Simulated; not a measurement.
The numbers below are computed, except where a source is named.
Species: the einsteinium ion Es57+. Configuration: [Kr] 4d6. Level of theory: scalar-relativistic Kohn-Sham, exchange-only LDA, spin-polarised, spherical densities, point nucleus; open shells are filled with parallel spins first (spin-orbit coupling, left out, can overturn this in heavy ions) (a radial shooting solver on a logarithmic mesh with Libxc functionals).

Radial electron density D(r) = 4 pi r^2 rho(r):

r (bohr)  D(r) (e/bohr)  spin D(r)
0.001487          52.19  -0.000981
0.001663          58.77   -0.00109
0.001875          66.41   -0.00122
0.002114          74.64   -0.00136
0.002384          83.36   -0.00149
0.002688          92.46   -0.00163
0.00303           101.8   -0.00176
0.003389          110.4   -0.00187
0.003821          119.3   -0.00197
0.004309          127.6   -0.00203
0.004858          134.9   -0.00205
0.005477          140.7   -0.00199
0.006176          144.7   -0.00182
0.006963          146.7   -0.00145
0.007788          146.6  -0.000819
0.008781          144.5   0.000418
0.009901          140.7    0.00269
0.01116           135.9    0.00682
0.01259           131.3     0.0143
0.01419           128.1     0.0277
0.01587           127.6     0.0494
0.0179            130.9     0.0890
0.02018           138.8      0.156
0.02275           150.8      0.267
0.02565           165.7      0.446
0.02892           180.6      0.724
0.03235           191.9       1.11
0.03648           198.0       1.69
0.04113           196.1       2.49
0.04637           186.6       3.52
0.05228           172.7       4.73
0.05895           159.6       6.02
0.06593           153.3       7.09
0.07434           155.8       7.80
0.08382           166.4       7.73
0.0945            178.5       6.64
0.1066            182.9       4.60
0.1201            172.7       2.15
0.1355            147.7      0.296
0.1515            117.9      0.145
0.1708            90.28       2.45
0.1926            75.48       7.15
0.2172            73.66       12.9
0.2448            76.64       17.4
0.2761            74.45       18.9
0.3088            63.57       17.0
0.3482            45.13       12.7
0.3925            26.27       7.75
0.4426            12.34       3.83
0.499             4.593       1.51
0.5626            1.326      0.465
0.6293           0.3237      0.121
0.7096          0.05309     0.0212
0.8            0.006198    0.00265
0.902         0.0004954   0.000226

D(r) has 4 maxima, at r = 0.00731, 0.0377, 0.105, 0.253 bohr, and minima at 0.0153, 0.0681, 0.209 bohr, inside which lie 1.81, 10.81, 29.31 electrons.

Cost: the calculation behind this took 0.21 s (wall time) on one thread (processor not recorded).
